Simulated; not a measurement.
`CC[Si](N)(N)F` + `[CH3][In]([F])[Cl]` → `CC[Si](N)(N)Cl` + `[CH3][In]([F])[F]`  (redistribution)

Program: an electronic-structure code. Geometries: PBE0-D4/def2-TZVP. ΔE: electronic, gas phase. CCSD(T)/CBS adds triple-zeta CCSD(T) − MP2 to the extrapolated MP2 energy (def2 sets, frozen cores). Functionals use def2-TZVPP. B3LYP here is the variant with VWN-RPA as its local correlation; programs differ in this. def2 core potentials past Kr. For In outer-core shells are correlated without core-valence functions, which leaves a few kJ/mol of doubt a bond. Each species was taken in one conformer, which may not be the lowest.

| level | ΔE (kJ/mol) | difference from CCSD(T)/CBS |
| --- | --- | --- |
| PBE-D4 | 89.1 | -11.7 |
| r2SCAN-D4 | 99.7 | -1.1 |
| PBE0-D4 | 98.4 | -2.4 |
| B3LYP-D4 | 100.0 | -0.8 |
| ωB97X-V | 98.3 | -2.5 |
| ωB97M-V | 100.6 | -0.2 |
| B2PLYP | 103.6 | 2.8 |
| PBE | 92.1 | -8.7 |
| r2SCAN | 100.4 | -0.4 |
| PBE0 | 101.1 | 0.3 |
| B3LYP | 105.0 | 4.2 |
| HF/def2-TZVPP | 123.8 | 23.0 |
| MP2/def2-TZVPP | 101.7 | 0.9 |
| SCS-MP2/def2-TZVPP | 103.5 | 2.7 |
| CCSD/def2-TZVPP | 108.9 | 8.1 |
| CCSD(T)/def2-TZVPP | 105.1 | 4.3 |
| HF/def2-QZVPP | 123.3 | 22.5 |
| MP2/def2-QZVPP | 99.0 | -1.8 |
| SCS-MP2/def2-QZVPP | 101.1 | 0.3 |
| HF/CBS(def2) | 123.2 | 22.4 |
| MP2/CBS(def2) | 97.3 | -3.5 |
| CCSD/CBS(def2) | 104.6 | 3.8 |
| CCSD(T)/CBS | 100.8 | 0 |

Largest T1 diagnostic among the species: 0.016.

From PBE to PBE0 (25 % exact exchange), in def2-TZVPP and without D4, ΔE moves by +9.0 kJ/mol. The D4 term adds −5.0 kJ/mol with B3LYP and −2.7 kJ/mol with PBE0; it sums over pairs of atoms, weighted by their polarisabilities, and B3LYP, whose exchange is more repulsive, gets the larger term.

CCSD(T)/CBS has its own doubt, a few kJ/mol and more with outer-core shells, so smaller differences from it don't rank the levels.

Wall times of runs on species here (7 to 15 atoms): PBE-D4/def2-TZVPP single point (4 runs), 1.4 to 5.5 s each on 2 to 4 threads, plus one NVIDIA H100 GPU for 2 of the runs; PBE0-D4/def2-TZVP vibrational analysis (2 runs), 59 to 81 s each on 4 threads. They ran on AMD EPYC 7R13 or Arm Neoverse V1 (where recorded). Some hosts and some GPUs were shared with other jobs. The program was a development build.
